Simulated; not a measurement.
Reactions of C2H5BO, SMILES `BC(C)=O`.

Program: an electronic-structure code. Geometries: PBE0-D4/def2-TZVP. ΔE: electronic, gas phase. CBS: MP2 limit from def2 TZ/QZ plus the TZ coupled-cluster correction, frozen cores. This one scheme is used for every species. DFT in def2-TZVPP. Open shells (•) are unrestricted, without spin–orbit coupling. Elements past krypton have def2 core potentials. For Se, Sn outer-core shells are correlated without core-valence functions, which leaves a few kJ/mol of doubt a bond. Scalar relativity is left out up to krypton. One conformer a species, not always the lowest. Close contacts that the SMILES don't draw, and that count in the energies: O···B 1.75 Å in `BC(C)=O`.

```tsv
reaction	ωB97X-V (eV)	r2SCAN-D4 (eV)
`BC(C)=O` + `N[SiH2][SeH]` → `C[SiH](N)[SeH]` + `BC=O`	0.03	0.03
`BC(C)=O` + `F[C@H]1C[Si@@H]1Cl` → `B[C@H]1C[Si@H]1Cl` + `CC(=O)F`	-1.64	-1.69
`BC(C)=O` → `OC1BC1`	1.10	1.18
`BC(C)=O` + CH₃OH → `BC(=O)OC` + CH₄	-0.72	-0.76
`BC(C)=O` + `CNCOC` → `BNCOC` + acetone	-2.04	-2.01
`BC(C)=O` → `[BH2]`• + `C[C]=O`•	4.12	3.98
`BC(C)=O` → `B/C=C/O`	-0.06	-0.11
`BC(C)=O` + `[OH][SnH2][F]` → `[BH2][SnH]([OH])[F]` + acetaldehyde	0.12	0.24
`BC(C)=O` → `CC1BO1`	-0.71	-0.68
`BC(C)=O` → `BC1CO1`	0.98	1.07
```

(1) Give the CCSD(T)/CBS values in the same order. (Best estimate.)

Largest T1 diagnostic: 0.021, for `BC=O`.

## Answers

(1) The program gave: -0.03, -1.69, 1.13, -0.67, -2.09, 4.11, -0.15, 0.06, -0.74, 1.02 eV.

Wall times of runs on species here (3 to 14 atoms): PBE0-D4/def2-TZVPP single point (22 runs), 0.25 to 3.6 s each; PBE0-D4/def2-TZVP vibrational analysis (18 runs), 1.7 s to 2.6 min each. They ran on 2 to 4 threads of various AMD EPYC, Arm Neoverse and Intel Xeon processors (where recorded). Some hosts were shared with other jobs. The program was a development build.
